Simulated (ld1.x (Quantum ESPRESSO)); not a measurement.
**Pseudopotential generation for ytterbium: ultrasoft, PBE, scalar-relativistic.**

```
Element                 : Yb
Generator               : ld1.x (Quantum ESPRESSO) 7.5
Type                    : ultrasoft
Functional              : PBE
Relativity              : scalar-relativistic
Frozen core             : [Kr] 4d10 5s2
Valence charge          : 22
Reference configuration : 4f13 5p6 5d1 6s2 6p0
Partial waves           : 6s (bound): rcut 2.85, rcutus 3.70 bohr; 6s channel at 2.95 Ry: rcut 2.85, rcutus 3.70 bohr; 5p (bound): rcut 1.85, rcutus 2.00 bohr; 6p (bound, empty): rcut 1.85, rcutus 2.00 bohr; 5d (bound): rcut 2.25, rcutus 3.00 bohr; 5d channel at 4.05 Ry: rcut 2.25, rcutus 3.00 bohr; 4f (bound): rcut 1.25, rcutus 1.35 bohr; 4f channel at 0.1 Ry: rcut 1.25, rcutus 1.35 bohr
Local potential         : all-electron potential smoothed inside 2.00 bohr (lloc = -2)
Core correction         : none
Augmentation charge     : PSQ, inside the norm-conserving radii
```

All-electron outer shells of the reference configuration (PBE, scalar-relativistic, ld1.x):

```tsv
shell	level (eV)	outermost node (bohr)	outermost maximum (bohr)
4d	-185.41	0.24	0.49
5s	-59.34	0.58	1.07
5p	-31.02	0.62	1.22
4f	-9.61	–	0.48
6s	-4.57	1.44	3.12
5d	-1.86	0.70	1.85
6p	-1.34	1.76	4.32
```

Does the generator finish with these settings?

No. ld1.x (Quantum ESPRESSO) 7.5 stopped with "chargeps: negative rho": the spherical valence density built from the smooth waves and the augmentation charge turned negative at some radius.

Time and hardware: the calculation behind this lasted 0.25 s of wall time on one thread (processor not recorded).
